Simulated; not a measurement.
Kinetic energies: the exact non-interacting value of the Kohn-Sham orbitals and orbital-free approximations, as 100 (|E| - |E exact|)/|E exact|, negative where the magnitude is too small. Species: Po4+ [Hg]; Yb2+ [Xe] 4f14; Yb+ [Xe] 4f14 6s1; Hf4+ [Xe] 4f14. Calculated with a radial shooting solver on a logarithmic mesh with Libxc functionals: non-relativistic Kohn-Sham, exchange-only B88, spin-polarised, spherical densities, point nucleus. Every spin shell is full or empty, so the densities are truly spherical. Functionals are evaluated on that one density, not self-consistently.

functional	Po4+	Yb2+	Yb+	Hf4+
exact (hartree)	20673.6	13391.7	13392.1	14319.2
Thomas-Fermi	-4.53	-4.89	-4.89	-4.83
TF + vW	+30.30	+32.19	+32.19	+31.90
TF + vW/5	+2.43	+2.53	+2.52	+2.51
LC94	+0.03	-0.05	-0.05	-0.04
APBEK	+0.06	-0.02	-0.02	-0.01
Perdew 92	-0.66	-0.76	-0.76	-0.74
Thakkar	-0.78	-0.81	-0.81	-0.80
LKT	+15.64	+16.70	+16.69	+16.53
PG1	+12.18	+13.02	+13.02	+12.89
Ernzerhof	-0.46	-0.54	-0.55	-0.53

Run times: 4 timed runs behind this took 0.4 to 0.44 s of wall time each, on one thread (processor not recorded).
